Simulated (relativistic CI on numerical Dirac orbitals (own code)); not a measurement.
# Slater and spin-orbit integrals, Bk79+

Calculated at this level of theory: Dirac-Coulomb-Breit CI, orbitals from a KLI potential per configuration, model QED, unscaled Slater integrals (own radial code, finite nucleus).

Slater integrals F^k, G^k are unscaled and averaged over j, outside the closed core [Ne]; ζ comes from projecting the Hamiltonian with its Breit term on Σ l·s of the shell.

- 3s²3p⁵3d: ζ(3p) = 7.1567e+06, F^2(3p,3d) = 745920, G^1(3p,3d) = 781780, G^3(3p,3d) = 523970, ζ(3d) = 881790 cm⁻¹; <r>(3p) = 0.1305, <r^2>(3p) = 0.01991, <r>(3d) = 0.1183, <r^2>(3d) = 0.01617 (bohr units).
- 3s3p⁶3d: G^2(3s,3d) = 637430, ζ(3d) = 884910 cm⁻¹; <r>(3s) = 0.1287, <r^2>(3s) = 0.01908, <r>(3d) = 0.1184, <r^2>(3d) = 0.01618 (bohr units).
- 3s²3p⁵4s: ζ(3p) = 7.2006e+06, G^1(3p,4s) = 106910 cm⁻¹; <r>(3p) = 0.1301, <r^2>(3p) = 0.01979, <r>(4s) = 0.2443, <r^2>(4s) = 0.06755 (bohr units).

Averages of the first 10 configurations, taken without configuration mixing, which lowers the lowest level and can move excited configurations by several eV; other configurations of the list can lie among them:

```tsv
Configuration	Parity	States	Average energy above the lowest level (eV)
3s²3p⁶	even	1	0.8
3s²3p⁵3d	odd	60	972.3
3s3p⁶3d	even	20	2200.3
3s²3p⁵4s	odd	12	4823.5
3s²3p⁵4p	even	36	5301.6
3s²3p⁵4d	odd	60	5700.9
3s²3p⁵4f	even	84	5902.4
3s3p⁶4s	even	4	6057.3
3p⁶3d²	even	45	4416.5
3p⁵3d³	odd	720	5383.7
```

Run time: the calculation behind this took 2.5 s of wall time on one thread of Arm Neoverse N1. The host was shared with other jobs, which can slow a run.
